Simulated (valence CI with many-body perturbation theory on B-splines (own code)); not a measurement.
**Energy levels of Rn55+**

Level of theory: valence CI with perturbative core correlation (CI+MBPT): three valence electrons over a frozen Dirac-Fock core [Ar] 3d10, radial functions for each j: 11 s, 11 p, 10 d, 8 f, 5 g, 2 h, with the one-electron correlation potential Σ1 (screened to all orders), the two-electron term Σ2, the three-electron term Σ3, Breit, model QED; selected single and double excitations, second order for the rest, scaled by the run's own slope (own B-spline code, finite nucleus).

No measured spectrum was set against this ion. As an estimate, large intervals hold to a few tenths of a per cent, small ones and those within an open d or f shell to about a per cent.

Levels 1 to 45 of 171, with energies above the lowest level, (4s^2 4p1/2) J=1/2. "Leading %" is the weight of the configuration and term that name the level; weights of strongly mixed levels are sums over their largest components and can fall short, so below about 35 % the name and the second component can differ from the true leading terms, or belong to a minority configuration. In the jj column 3d3/2^4 stands for four electrons in 3d with j = 3/2. Lifetimes count E1, E2, E3, M1 and M2 decay at the calculated energies, and are blank where another channel may lead or the interval is too uncertain; long ones can be off by a factor of two.

```
No.  Configuration  Term    J  E (eV)  Leading %      g  Lifetime              Leading jj
  1         4s2 4p   2P°  1/2    0.00        100  0.655                4s^2 4p1/2 (100 %)
  2         4s 4p2    4P  1/2  129.46         52  2.107   18.3 ps       4s 4p1/2^2 (99 %)
  3         4s2 4p   2P°  3/2  219.44         99  1.327   9.42 ns       4s^2 4p3/2 (99 %)
  4         4s 4p2    4P  3/2  331.53         89  1.639   53.7 ps  4s 4p1/2 4p3/2 (100 %)
  5         4s 4p2    2D  5/2  342.30         62  1.342   42.2 ps   4s 4p1/2 4p3/2 (99 %)
  6         4s 4p2    2D  3/2  356.94         59  0.997    751 fs   4s 4p1/2 4p3/2 (95 %)
  7         4s 4p2    2P  1/2  359.32         69  1.271    423 fs   4s 4p1/2 4p3/2 (99 %)
  8         4s2 4d    2D  3/2  424.76         95  0.806    282 fs       4s^2 4d3/2 (95 %)
  9         4s2 4d    2D  5/2  468.39         97  1.202   1.66 ps       4s^2 4d5/2 (97 %)
 10            4p3   2P°  3/2  485.76         45  1.318    971 fs    4p1/2^2 4p3/2 (94 %)
 11       4s 4p 4d   4F°  3/2  526.81         78  0.506   7.70 ps   4s 4p1/2 4d3/2 (99 %)
 12       4s 4p 4d   4F°  5/2  536.70         44  1.027   15.7 ps   4s 4p1/2 4d3/2 (98 %)
 13       4s 4p 4d   4D°  1/2  552.80         57  0.410    286 fs   4s 4p1/2 4d3/2 (99 %)
 14       4s 4p 4d   4D°  3/2  555.25         33  1.271    256 fs   4s 4p1/2 4d3/2 (94 %)
 15         4s 4p2    4P  5/2  557.96         60  1.435   1.44 ps       4s 4p3/2^2 (98 %)
 16         4s 4p2    2S  1/2  578.44         68  1.934    602 fs       4s 4p3/2^2 (99 %)
 17         4s 4p2    2P  3/2  582.49         60  1.196    290 fs       4s 4p3/2^2 (99 %)
 18       4s 4p 4d   4P°  5/2  582.70         39  1.361   1.61 ps   4s 4p1/2 4d5/2 (99 %)
 19       4s 4p 4d   4F°  7/2  590.34         42  1.240   2.03 ps   4s 4p1/2 4d5/2 (98 %)
 20       4s 4p 4d   2F°  5/2  597.77         52  1.035   1.83 ps   4s 4p1/2 4d5/2 (97 %)
 21       4s 4p 4d   2D°  3/2  599.87         38  1.110   1.09 ps   4s 4p1/2 4d5/2 (93 %)
 22         4p2 4d    2D  3/2  676.77         41  0.779   4.66 ps    4p1/2^2 4d3/2 (99 %)
 23         4s2 4f   2F°  5/2  679.43         97  0.853   2.66 ps       4s^2 4f5/2 (97 %)
 24         4s2 4f   2F°  7/2  693.78         97  1.140   3.15 ps       4s^2 4f7/2 (97 %)
 25            4p3   4S°  3/2  701.01         52  1.435    313 fs    4p1/2 4p3/2^2 (96 %)
 26            4p3   2D°  5/2  702.46         91  1.178    462 fs    4p1/2 4p3/2^2 (91 %)
 27            4p3   2P°  1/2  711.87         94  0.658    413 fs    4p1/2 4p3/2^2 (94 %)
 28         4p2 4d    2D  5/2  730.40         33  1.191   1.67 ps    4p1/2^2 4d5/2 (96 %)
 29       4s 4p 4d   4D°  3/2  756.73         44  1.298    362 fs   4s 4p3/2 4d3/2 (99 %)
 30       4s 4p 4d   4P°  1/2  756.87         85  2.264    400 fs   4s 4p3/2 4d3/2 (99 %)
 31       4s 4p 4d   4D°  5/2  757.05         48  1.243    320 fs   4s 4p3/2 4d3/2 (95 %)
 32       4s 4p 4d   4F°  7/2  762.01         41  1.241    396 fs   4s 4p3/2 4d3/2 (92 %)
 33       4s 4p 4d   2D°  3/2  776.11         62  0.979    221 fs   4s 4p3/2 4d3/2 (90 %)
 34       4s 4p 4d   2P°  1/2  784.65         71  0.583    186 fs   4s 4p3/2 4d3/2 (95 %)
 35       4s 4p 4d   2F°  5/2  785.01         66  0.950    178 fs   4s 4p3/2 4d3/2 (95 %)
 36       4s 4p 4d   4F°  9/2  789.20        100  1.327   20.3 ns  4s 4p3/2 4d5/2 (100 %)
 37       4s 4p 4f    4G  5/2  793.38         64  0.717   1.92 ps   4s 4p1/2 4f5/2 (99 %)
 38       4s 4p 4f    4G  7/2  800.97         42  1.002   2.39 ps   4s 4p1/2 4f5/2 (95 %)
 39       4s 4p 4d   2D°  5/2  803.37         45  1.352   1.09 ps   4s 4p3/2 4d5/2 (99 %)
 40       4s 4p 4f    2D  5/2  806.66         27  1.054   2.02 ps   4s 4p1/2 4f5/2 (96 %)
 41       4s 4p 4f    4F  3/2  807.51         51  0.639   1.71 ps   4s 4p1/2 4f5/2 (98 %)
 42       4s 4p 4f    4D  7/2  809.13         37  1.215   3.33 ps   4s 4p1/2 4f7/2 (97 %)
 43       4s 4p 4d   2F°  7/2  810.54         65  1.221    995 fs   4s 4p3/2 4d5/2 (94 %)
 44       4s 4p 4d   2P°  3/2  811.00         42  1.144    988 fs   4s 4p3/2 4d5/2 (89 %)
 45       4s 4p 4f    2G  9/2  817.51         37  1.188   3.61 ps   4s 4p1/2 4f7/2 (99 %)
```

The ionisation energy to 4s2 1S_0 of the next ion comes out as 3511.5 eV (NIST: 3510 ± 5 eV (theoretical)). All 171 levels together are meant to be complete up to 1278.80 eV.

Time and hardware: the calculation behind this took 98 s on one thread of Arm Neoverse V1. The host was shared with other jobs.
